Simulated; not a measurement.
All-electron atom: the titanium ion Ti3+ in [Ne] 3s1.5 3p6 3d1 4s0.5 (fractional occupations, a model configuration).

Method: non-relativistic Kohn-Sham, MS2 meta-GGA, spin-polarised, spherical densities, point nucleus; open shells are filled with parallel spins first; meta-GGA in the generalised Kohn-Sham scheme; computed with a radial shooting solver on a logarithmic mesh with Libxc functionals.

Energy parts (hartree):
part                       energy
total                  -846.22493
kinetic                 845.50892
electron-nucleus      -1977.96580
Hartree                 326.97124
exchange-correlation    -40.73930

Orbitals (lengths in bohr, moments of r in powers of bohr):
[
 {"orbital": "1s up", "occ.": "1", "eigenvalue (hartree)": "-179.6881", "<r^4>": "0.0001116", "<r^2>": "0.006596"},
 {"orbital": "1s down", "occ.": "1", "eigenvalue (hartree)": "-179.6789", "<r^4>": "0.0001116", "<r^2>": "0.006596"},
 {"orbital": "2s up", "occ.": "1", "eigenvalue (hartree)": "-21.22101", "<r^4>": "0.02777", "<r^2>": "0.1256"},
 {"orbital": "2s down", "occ.": "1", "eigenvalue (hartree)": "-21.20221", "<r^4>": "0.02763", "<r^2>": "0.1254"},
 {"orbital": "2p up", "occ.": "3", "eigenvalue (hartree)": "-17.86708", "<r^4>": "0.02230", "<r^2>": "0.1041"},
 {"orbital": "2p down", "occ.": "3", "eigenvalue (hartree)": "-17.84546", "<r^4>": "0.02217", "<r^2>": "0.1039"},
 {"orbital": "3s up", "occ.": "1", "eigenvalue (hartree)": "-3.74279", "<r^4>": "1.948", "<r^2>": "1.114"},
 {"orbital": "3s down", "occ.": "0.5", "eigenvalue (hartree)": "-3.65020", "<r^4>": "1.993", "<r^2>": "1.126"},
 {"orbital": "3p up", "occ.": "3", "eigenvalue (hartree)": "-2.82562", "<r^4>": "2.667", "<r^2>": "1.265"},
 {"orbital": "3p down", "occ.": "3", "eigenvalue (hartree)": "-2.73490", "<r^4>": "2.728", "<r^2>": "1.278"},
 {"orbital": "3d up", "occ.": "1", "eigenvalue (hartree)": "-1.43324", "<r^4>": "6.618", "<r^2>": "1.794"},
 {"orbital": "3d down", "occ.": "0", "eigenvalue (hartree)": "-1.34302", "<r^4>": "6.884", "<r^2>": "1.825"},
 {"orbital": "4s up", "occ.": "0.5", "eigenvalue (hartree)": "-1.02990", "<r^4>": "82.93", "<r^2>": "7.572"}
]

The highest occupied level is 4s up at -28.025 eV. The configuration is held as typed, so some empty levels lie below it. Virial ratio -V/T = 2.00085. The spin density at the nucleus is 23.05 e/bohr^3 (1s 0.28, 2s -0.10, 3s 19.95, 4s 2.93), a Fermi contact field of 1.21e+03 T. Spin moment in Bohr magnetons: 2.

Cost: the calculation behind this needed 0.09 s of wall time on one thread (processor not recorded).
